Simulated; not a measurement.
Molecule: OsO₂, net charge 0, triplet state. The spin state was set by rule; other spins were not relaxed. 
Coordinates optimised at B3LYP-D3(BJ)/def2-TZVP:
```
Os
O 1 1.6955
O 1 1.6955 2 133.07
```
Charge 0, spin multiplicity 3.

Quantity: vertical electron affinity (to the doublet state of charge -1; a negative value means that the extra electron is unbound and the number depends on the basis; each state is the SCF solution reached for its spin; for the doublet the Hartree-Fock reference is unstable and T1 is 0.037; for the triplet the Hartree-Fock reference is unstable and T1 is 0.049), in eV. Cores are frozen in the correlated levels unless marked. UHF or UKS for open shells. No spin-orbit coupling. Frozen are the shells of the preceding noble gas and the d and f shells that filled before the atom's block. In def2 rows, elements after Kr have scalar-relativistic effective core potentials. Anions need diffuse functions: def2-D sets add few. 

| level | program | vertical electron affinity (eV) |
|---|---|---|
| SVWN5/def2-TZVPD | unnamed code | 2.71 |
| PBE/def2-TZVPD | unnamed code | [?] |
| r2SCAN/def2-TZVPD | unnamed code | 2.36 |
| B3LYP/def2-TZVPD | unnamed code | 2.64 |
| PBE0/def2-TZVPD | unnamed code | [?] |
| BHLYP/def2-TZVPD | unnamed code | 2.59 |
| CAM-B3LYP/def2-TZVPD | unnamed code | 2.71 |
| wB97M-V/def2-TZVPD | unnamed code | 2.64 |
| wB97X-V/def2-TZVPD | unnamed code | 2.64 |
| wB97X/def2-TZVPD | unnamed code | [?] |
| B2PLYP/def2-TZVPD | unnamed code | 2.36 |
| CCSD/def2-SVPD | unnamed code | 2.39 |
| CCSD/def2-TZVPPD | unnamed code | [?] |

Problem. Complete the blanks.

Solution. 
- PBE/def2-TZVPD, vertical electron affinity (eV): 2.41
- PBE0/def2-TZVPD, vertical electron affinity (eV): 2.49
- wB97X/def2-TZVPD, vertical electron affinity (eV): 2.77
- CCSD/def2-TZVPPD, vertical electron affinity (eV): 2.45
